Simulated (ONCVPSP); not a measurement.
## Pseudopotential generation for selenium: ONCV, BLYP, scalar-relativistic.

- Element: selenium (Se)
- Generator: ONCVPSP 4.0.1
- Type: optimised norm-conserving Vanderbilt (ONCV)
- Functional: BLYP
- Relativity: scalar-relativistic
- Frozen core: [Ar]
- Valence charge: 16
- Reference configuration: 3d10 4s1 4p5
- Partial waves: 4s: rc 1.20 bohr, ncon 4, nbas 9, qcut 5.9 1/bohr, 2 projectors, debl 3.4 Ha; 4p: rc 1.40 bohr, ncon 5, nbas 10, qcut 5.9 1/bohr, 2 projectors, debl 2 Ha; 3d: rc 1.20 bohr, ncon 4, nbas 9, qcut 13.2 1/bohr, 2 projectors, debl 2 Ha
- Local potential: polynomial inside 1.10 bohr (lpopt 5, dvloc0 4 Ha)
- Core correction: Teter function fitted to the true core (icmod 2), fcfact 0.7

All-electron outer shells of the reference configuration (BLYP, scalar-relativistic, ld1.x):

```csv
shell,level (eV),outermost node (bohr),outermost maximum (bohr)
3s,-214.76,0.24,0.50
3p,-154.34,0.21,0.50
3d,-54.57,–,0.45
4s,-18.02,0.70,1.49
4p,-6.97,0.74,1.77
```

(1) Is a potential produced?

Results:

(1) No. ONCVPSP 4.0.1 stopped with "optimize: ERROR ps0norm > uunorm, code will stop": the continuity conditions at rc already need more norm inside rc than the all-electron wave has, so norm conservation cannot be met. It happened in the s channel.

The ONCVPSP run behind this lasted 0.33 s of wall time on one thread (processor not recorded).
